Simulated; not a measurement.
The numbers below are computed, except where a source is named.
Rn LXV, configuration [Ar] 3d4 (the NIST ground configuration). Code: a radial shooting solver on a logarithmic mesh with Libxc functionals. Model: scalar-relativistic Kohn-Sham, PBE, spin-polarised, spherical densities, finite nucleus; open shells are filled with parallel spins first (spin-orbit coupling, left out, can overturn this in heavy ions); Fermi nuclear charge, rms radius 5.6915 fm. Some entries of the table are withheld. Estimate them.

| orbital | occ. | eigenvalue (Ry) | <1/r> (bohr^-1) |
|---|---|---|---|
| 1s up | 1 | -7591.657 | 109.2 |
| 1s down | 1 | -7591.636 | 109.2 |
| 2s up | 1 | -1659.877 | 25.84 |
| 2s down | 1 | -1658.116 | 25.86 |
| 2p up | 3 | -1460.839 | (1) |
| 2p down | 3 | -1459.380 | (2) |
| 3s up | 1 | -629.5897 | 10.06 |
| 3s down | 1 | -627.4808 | 10.03 |
| 3p up | 3 | (3) | 9.047 |
| 3p down | 3 | (4) | 9.023 |
| 3d up | 4 | -524.7538 | 8.459 |
| 3d down | 0 | -522.0926 | 8.444 |

Answer. 
(1) 2p up <1/r> (bohr^-1): 22.29
(2) 2p down <1/r> (bohr^-1): 22.31
(3) 3p up eigenvalue (Ry): -572.2207
(4) 3p down eigenvalue (Ry): -570.1319

Time and hardware: the calculation behind this took 0.11 s (wall time) on one thread (processor not recorded).
